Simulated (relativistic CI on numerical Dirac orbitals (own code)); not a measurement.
**Db7+: sensitivity of the levels to the model**

Base calculation: Dirac-Coulomb-Breit CI, orbitals from a KLI potential per configuration, model QED (radiative potential, 1s self-energy scaled to tabulated hydrogen-like ionisation energies), unscaled Slater integrals.

Configuration list (outside the closed core [Xe] 4f14): 5d10 5f12 6s2 6p6, 5d10 5f14 6s2 6p4, 5d10 5f13 6s2 6p5, 5d10 5f12 6s2 6p5 6d, 5d10 5f10 6s2 6p6 6d2, 5d10 5f11 6s2 6p6 6d, 5d10 5f13 6s2 6p4 6d, 5d10 5f11 6s2 6p6 7s, 5d10 5f13 6s2 6p4 7s, 5d10 5f14 6s 6p5, 5d10 5f14 6p6, 5d10 5f11 6s2 6p6 5g, 5d10 5f12 6s2 6p5 7s, 5d10 5f13 6s 6p6, 5d10 5f12 6s 6p6 6d, 5d10 5f13 6s2 6p4 7p, 5d10 5f11 6s2 6p6 7p, 5d10 5f12 6s2 6p5 6g, 5d10 5f10 6s2 6p6 7s2, 5d10 5f12 6s 6p6 6f, 5d10 5f11 6s2 6p6 7d, 5d10 5f13 6s2 6p4 5g, 5d10 5f11 6s2 6p6 8s, 5d10 5f12 6s2 6p5 7d, 5d9 5f13 6s2 6p6, 5d10 5f11 6s2 6p6 9s, 5d10 5f13 6p6 6d, 5d9 5f14 6s 6p6. Levels of other configurations are missing.

Variants: (1) valence Slater integrals scaled by 0.9; (2) one mean potential for all configurations; (3) only the first configuration. Shifts of the energy above 5d10 5f12 6s2 6p6 3H_6, in cm⁻¹, for the lowest level and the first level of each name with at least 55 % of one term (blank where a level changes its place among those of its configuration and J or its character, or is not in the variant):

```tsv
Level	Base	Δ(1)	Δ(2)	Δ(3)
5d10 5f12 6s2 6p6 3H_6	0.0	0.0	0.0	0.0
5d10 5f12 6s2 6p6 3F_4	3495.6	-303.0	-533.6	+1776.1
5d10 5f12 6s2 6p6 3H_5	25122.2	+39.3	+727.1	-37.6
5d10 5f12 6s2 6p6 3F_3	30293.4	-306.8	+1796.9	+1915.9
5d10 5f13 6s2 6p5 3F_4	35949.5	-543.0	-8350.0	
5d10 5f13 6s2 6p5 3G_5	37013.5	-624.5	-8154.0	
5d10 5f12 6s2 6p6 3P_0	43678.6	-3653.5	-177.1	+3527.1
5d10 5f12 6s2 6p6 1I_6	53240.8	-2847.5	+366.9	+358.9
5d10 5f12 6s2 6p6 3H_4	53969.9	-177.0	+719.8	+1085.8
5d10 5f12 6s2 6p6 3P_1	57136.3	-3046.7	+417.8	+997.5
5d10 5f13 6s2 6p5 3F_3	58546.0	-478.4	-7813.1	
5d10 5f13 6s2 6p5 3D_1	72585.6	-1744.0	-8125.9	
5d10 5f14 6s2 6p4 3P_2	84353.3	-1906.8	-1871.9	
5d10 5f13 6s2 6p5 3D_3	255950.4	-2291.7	-8083.2
```

At this charge configurations can still be misplaced by up to about 7 % of their energy. Terms inside the open d or f shell come out 10 to 20 % too wide with unscaled integrals. Levels and lines within the n = 5 or 6 shells can be off by up to 10 % or somewhat more, and those that change n by about 2 %, since core polarisation is missing. Levels that differ in their count of f electrons can be misplaced by several ten thousand cm⁻¹, since the correlation energy of f electrons is missing or only estimated; rates across such gaps can be off by orders of magnitude.

Ionisation energy from the two ground configurations alone: base 123.51 eV; valence Slater integrals scaled by 0.9 123.739 eV. The NIST ASD value (theoretical) is 126 eV.

LS names give the leading component of a level, which can be under half, so a name can repeat, a term be missing and a line seem to break the LS rules.

Run times: 4 timed runs behind this needed 0.26 to 33 s of wall time each, on one thread (processor not recorded).
